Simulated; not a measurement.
Consider the formal exchange of groups at the Se–B bond: `C[Se]BCF` + `OCC=S` → `C[Se]CC=S` + `OBCF`.

Gas-phase electronic energies from the program, PBE0-D4/def2-TZVP geometries. CBS: MP2 limit from def2 TZ/QZ plus the TZ coupled-cluster correction, frozen cores. Functionals use def2-TZVPP. For Se outer-core shells are correlated without core-valence functions, which leaves a few kJ/mol of doubt a bond. Scalar relativity is left out up to krypton. One conformer a species, not always the lowest.

`C[Se]BCF`:

Z-matrix (Å, degrees):
```
C
Se 1 1.951
H 1 1.087 2 108.8
H 1 1.088 2 108.4 3 -120.0
H 1 1.088 2 108.9 3 120.4
B 2 1.901 1 101.3 3 -7.2
C 6 1.568 2 119.7 1 -177.2
H 6 1.193 2 118.8 1 1.9
F 7 1.391 6 112.4 2 -171.3
H 7 1.097 6 112.6 2 -49.6
H 7 1.099 6 110.0 2 68.9
```

`OCC=S`:

Z-matrix (Å, degrees):
```
C
C 1 1.484
O 1 1.384 2 115.3
H 1 1.104 2 107.0 3 -123.8
H 1 1.104 2 107.0 3 123.8
S 2 1.609 1 123.9 3 0.0
H 2 1.092 1 114.9 3 -180.0
H 3 0.973 1 106.4 2 -0.0
```

`C[Se]CC=S`:

Z-matrix (Å, degrees):
```
C
Se 1 1.936
H 1 1.088 2 110.4
H 1 1.090 2 110.1 3 122.2
H 1 1.090 2 106.1 3 -119.1
C 2 1.968 1 97.9 3 -67.5
C 6 1.472 2 105.0 1 -71.4
H 6 1.088 2 109.6 1 50.7
H 6 1.092 2 104.4 1 169.8
S 7 1.616 6 125.2 2 103.9
H 7 1.092 6 114.6 2 -72.9
```

`OBCF`:

Z-matrix (Å, degrees):
```
C
B 1 1.572
F 1 1.389 2 112.6
H 1 1.098 2 110.8 3 -121.2
H 1 1.098 2 110.7 3 121.1
O 2 1.352 1 116.8 3 179.8
H 2 1.201 1 122.0 3 -0.2
H 6 0.960 2 113.6 1 180.0
```

CCSD(T)/CBS gives -103.2 kJ/mol.

Another level gave -102.4 kJ/mol. Which?
A. r2SCAN-D4/def2-TZVPP
B. MP2/def2-TZVPP
C. PBE0/def2-TZVPP
D. CCSD(T)/def2-TZVPP

D. CCSD(T)/def2-TZVPP -102.4, r2SCAN-D4 -95.1, MP2/def2-TZVPP -111.3, PBE0 -90.4 kJ/mol.

Largest T1 diagnostic among the species: 0.016.

The D4 term adds −5.8 kJ/mol with B3LYP and −3.3 kJ/mol with PBE0; it sums over pairs of atoms, weighted by their polarisabilities, and B3LYP, whose exchange is more repulsive, gets the larger term.

B3LYP here is the variant with VWN-RPA as its local correlation; programs differ in this.

CCSD(T)/CBS has its own doubt, a few kJ/mol and more with outer-core shells, so smaller differences from it don't rank the levels.

Wall-clock times of runs on species here (8 to 11 atoms): PBE0-D4/def2-TZVPP single point (4 runs), 2.3 to 4.8 s each on 2 to 4 threads; r2SCAN-D4/def2-TZVPP single point (4 runs), 4.2 to 7 s each on 2 to 4 threads; PBE0-D4/def2-TZVP relaxation (4 runs), 21 to 55 s each on 2 to 4 threads; PBE0-D4/def2-TZVP vibrational analysis (2 runs), 84 s to 1.7 min each on 2 threads; CCSD(T)/def2-TZVPP single point (4 runs), 57 s to 5.9 min each on 2 to 4 threads. The processor was Arm Neoverse V1. The hosts were shared, and the program was a development build.
